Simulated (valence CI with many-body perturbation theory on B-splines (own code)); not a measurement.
# E1 line list for Ac⁸⁴⁺

Level of theory: valence CI with perturbative core correlation (CI+MBPT): three valence electrons over a frozen Dirac-Fock core [He], a basis of 11 s, 11 p, 10 d, 8 f, 5 g, 2 h functions for each j, with the one-electron correlation potential Σ1, the two-electron term Σ2, the three-electron term Σ3, Breit, model QED; selected CI, second order for the rest, scaled by the run's own slope (own B-spline code, finite nucleus).

No measured spectrum was set against this ion. As an estimate, large intervals hold to a few tenths of a per cent, small ones and those within an open d or f shell to about a per cent.

Lines 51 to 100 of 587 in falling wavelength, among levels below 25864 eV, chosen from the strongest by gf and those to the six lowest levels. Wavelengths and rates use the calculated energies. Electric multipoles are in the length gauge with retardation, E1 and E2 with the static RPA response of the core. Weak lines are less certain than strong ones. Lines between different terms over intervals too small for the method are left out, as are lines whose strength nearly cancels. The highest levels of a list are the least certain.

Levels are named by their leading jj configuration (3d3/2^4 stands for four electrons in 3d with j = 3/2), which in mixed levels can hold well under half, so a name can repeat and another be missing. Letters in brackets count levels of one name in rising energy.

```csv
λ vac (Å),Upper,Lower,A (s⁻¹),log gf,Branch %
38.47,(2p1/2 2p3/2 3d5/2) J=7/2 [a],(2p1/2 2p3/2 3p3/2) J=5/2 [a],1.85e+11,-0.48,0.1
38.47,(2s 2p3/2 3d5/2) J=9/2,(2s 2p3/2 3p3/2) J=7/2,1.86e+11,-0.38,17.3
38.24,(2s 2p1/2 3d5/2) J=5/2 [a],(2s 2p1/2 3p3/2) J=3/2 [a],1.87e+11,-0.61,0.0
38.14,(2p1/2 2p3/2 3d5/2) J=9/2,(2p1/2 2p3/2 3p3/2) J=7/2,1.67e+11,-0.44,0.2
38.10,(2p3/2^2 3d5/2) J=7/2,(2p3/2^2 3p3/2) J=5/2,1.52e+11,-0.58,0.1
38.07,(2s 2p1/2 3d5/2) J=7/2,(2s 2p1/2 3p3/2) J=5/2,1.52e+11,-0.58,0.0
38.04,(2p3/2^2 3d5/2) J=9/2,(2p3/2^2 3p3/2) J=7/2,1.97e+11,-0.37,0.1
38.03,(2p3/2^2 3d5/2) J=5/2 [b],(2p3/2^2 3p3/2) J=3/2 [b],1.83e+11,-0.62,0.0
37.97,(2s 2p3/2 3d5/2) J=5/2 [b],(2s 2p3/2 3p3/2) J=3/2 [b],1.79e+11,-0.63,0.0
37.62,(2s 2p1/2 3d5/2) J=5/2 [b],(2s 2p1/2 3p3/2) J=3/2 [b],1.70e+11,-0.67,0.0
37.50,(2s 2p3/2 3d5/2) J=7/2 [b],(2s 2p3/2 3p3/2) J=5/2 [b],2.17e+11,-0.44,0.0
37.34,(2s^2 3d5/2) J=5/2,(2s^2 3p3/2) J=3/2,2.21e+11,-0.56,0.0
32.56,(2s 2p1/2^2) J=1/2,(2s^2 2p1/2) J=1/2,4.35e+10,-1.86,100.0
31.79,(2p1/2^2 2p3/2) J=3/2,(2s 2p1/2 2p3/2) J=1/2,2.10e+10,-1.90,0.0
27.80,(2s 2p1/2 4d3/2) J=3/2 [b],(2s 2p1/2 4p1/2) J=1/2 [b],9.67e+11,-0.35,0.1
27.56,(2s 2p1/2 4d3/2) J=1/2,(2s 2p1/2 4p1/2) J=1/2 [b],1.58e+12,-0.44,0.1
27.27,(2s^2 4d3/2) J=3/2,(2s^2 4p1/2) J=1/2,1.83e+12,-0.09,0.1
27.21,(2s 2p1/2 4d3/2) J=3/2 [a],(2s 2p1/2 4p1/2) J=1/2 [a],1.81e+12,-0.09,0.2
27.18,(2s 2p1/2 4d3/2) J=5/2,(2s 2p1/2 4p1/2) J=3/2,1.82e+12,0.08,0.3
27.16,(2p1/2^2 4d3/2) J=3/2,(2p1/2^2 4p1/2) J=1/2,1.75e+12,-0.11,0.3
26.79,(2s 2p1/2 4d3/2) J=3/2 [b],(2s 2p1/2 4p1/2) J=3/2,8.66e+11,-0.43,0.0
26.63,(2s 2p1/2 4p3/2) J=3/2 [b],(2s 2p1/2 4s) J=1/2 [b],1.28e+12,-0.26,0.2
26.43,(2s 2p1/2 4p3/2) J=1/2,(2s 2p1/2 4s) J=1/2 [b],2.10e+12,-0.36,0.3
26.17,(2s 2p1/2 4p3/2) J=3/2 [a],(2s 2p1/2 4s) J=1/2 [a],2.38e+12,-0.01,0.7
26.12,(2s^2 4p3/2) J=3/2,(2s^2 4s) J=1/2,2.44e+12,0.00,1.7
26.09,(2p1/2^2 4p3/2) J=3/2,(2p1/2^2 4s) J=1/2,2.23e+12,-0.04,0.4
26.03,(2s 2p1/2 4p3/2) J=5/2,(2s 2p1/2 4s) J=3/2,2.41e+12,0.17,1.8
25.97,(2s 2p1/2 4p3/2) J=3/2 [b],(2s 2p1/2 4s) J=3/2,1.11e+12,-0.35,0.2
25.36,(2p1/2^2 2p3/2) J=3/2,(2s 2p1/2 2p3/2) J=5/2,1.18e+11,-1.34,0.2
11.74,(2p1/2 2p3/2 3d3/2) J=5/2 [b],(2p1/2 2p3/2 3p1/2) J=3/2 [b],3.29e+12,-0.39,0.1
11.70,(2s 2p1/2 3d3/2) J=3/2 [b],(2s 2p1/2 3p1/2) J=1/2 [b],3.11e+12,-0.59,0.1
11.67,(2p1/2 2p3/2 3d3/2) J=3/2 [b],(2p1/2 2p3/2 3p1/2) J=3/2 [b],3.46e+12,-0.55,0.1
11.40,(2s 2p3/2 3d3/2) J=5/2 [a],(2s 2p3/2 3p1/2) J=3/2 [a],2.71e+12,-0.50,0.1
11.39,(2s 2p3/2 3d3/2) J=5/2 [a],(2s 2p3/2 3p1/2) J=5/2,3.11e+12,-0.44,0.1
11.36,(2s 2p3/2 3d3/2) J=3/2 [b],(2s 2p3/2 3p1/2) J=3/2 [b],2.45e+12,-0.72,0.1
11.35,(2s 2p3/2 3d3/2) J=3/2 [b],(2s 2p3/2 3p1/2) J=1/2,3.15e+12,-0.61,0.1
11.34,(2p3/2^2 3d3/2) J=7/2,(2p3/2^2 3p1/2) J=5/2,5.97e+12,-0.04,0.2
11.32,(2s 2p3/2 3d3/2) J=5/2 [b],(2s 2p3/2 3p1/2) J=3/2 [b],5.93e+12,-0.17,0.2
11.32,(2p3/2^2 3d3/2) J=3/2 [a],(2p3/2^2 3p1/2) J=3/2,4.71e+12,-0.44,0.1
11.31,(2p3/2^2 3d3/2) J=5/2,(2p3/2^2 3p1/2) J=5/2,3.18e+12,-0.44,0.1
11.31,(2s 2p3/2 3d3/2) J=3/2 [a],(2s 2p3/2 3p1/2) J=3/2 [a],4.75e+12,-0.44,0.1
11.31,(2p3/2^2 3d3/2) J=5/2,(2p3/2^2 3p1/2) J=3/2,2.80e+12,-0.49,0.1
11.30,(2p3/2^2 3d3/2) J=3/2 [b],(2p3/2^2 3p1/2) J=1/2,5.88e+12,-0.35,0.2
11.30,(2s^2 3d3/2) J=3/2,(2s^2 3p1/2) J=1/2,5.76e+12,-0.36,0.1
11.29,(2s 2p3/2 3d3/2) J=7/2,(2s 2p3/2 3p1/2) J=5/2,5.85e+12,-0.05,0.2
11.28,(2p1/2^2 3d3/2) J=3/2,(2p1/2^2 3p1/2) J=1/2,5.95e+12,-0.34,0.9
11.26,(2p1/2 2p3/2 3d3/2) J=5/2 [a],(2p1/2 2p3/2 3p1/2) J=3/2 [a],4.68e+12,-0.27,0.9
11.25,(2p3/2^2 3p3/2) J=5/2,(2p3/2^2 3s) J=3/2,4.18e+12,-0.32,0.4
11.25,(2s 2p1/2 3d3/2) J=3/2 [a],(2s 2p1/2 3p1/2) J=1/2 [a],5.71e+12,-0.36,0.5
11.25,(2p3/2^2 3d3/2) J=1/2,(2p3/2^2 3p1/2) J=3/2,6.11e+12,-0.64,0.1
```

Problem. How does gf follow from A for the line at 38.14 Å?

Solution. gf = 1.4992 × (2J+1)_upper × A / σ², with σ = 2621644 cm⁻¹ and 2J+1 = 10: gf = 0.364.

Run time: the run behind this needed 33 s of wall time on one thread of AMD EPYC 9R45 (Zen 5). The host was shared, so the time is rough.
